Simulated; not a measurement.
All-electron atom: the protactinium ion Pa+ in [Rn] 5f2 7s2. Method: scalar-relativistic Kohn-Sham, Slater X-alpha with alpha = 0.596, spin-polarised, spherical densities, finite nucleus; open shells are filled with parallel spins first (spin-orbit coupling, left out, can overturn this in heavy ions); Fermi nuclear charge, rms radius 5.6995 fm; computed with a radial shooting solver on a logarithmic mesh with Libxc functionals.

Radial electron density D(r) = 4 pi r^2 rho(r):

```
   r/bohr * D(r) (the largest magnitude, 177, reaches the edge; | marks zero)
 0.001216 |       *
 0.001674 |           *
 0.002306 |                 *
 0.003176 |                       *
 0.004338 |                              *
 0.005974 |                                    *
 0.008228 |                                        *
  0.01133 |                                      *
  0.01548 |                                   *
  0.02132 |                                    *
  0.02936 |                                             *
  0.04043 |                                                      *
  0.05523 |                                                  *
  0.07606 |                                           *
   0.1047 |                                                  *
   0.1442 |                                               *
   0.1971 |                                *
   0.2714 |                                    *
   0.3737 |                              *
   0.5146 |              *
   0.7031 |          *
   0.9682 |      *
    1.333 |   *
    1.836 | *
    2.509 |*
    3.455 *
    4.758 *
    6.552 *
    8.951 *
```

D(r) has 4 maxima, at r = 0.00877, 0.0431, 0.120, 0.299 bohr, and minima at 0.0176, 0.0761, 0.213 bohr, inside which lie 1.84, 10.85, 30.17 electrons.

Timing: the calculation behind this took 0.5 s of wall time on one thread (processor not recorded).
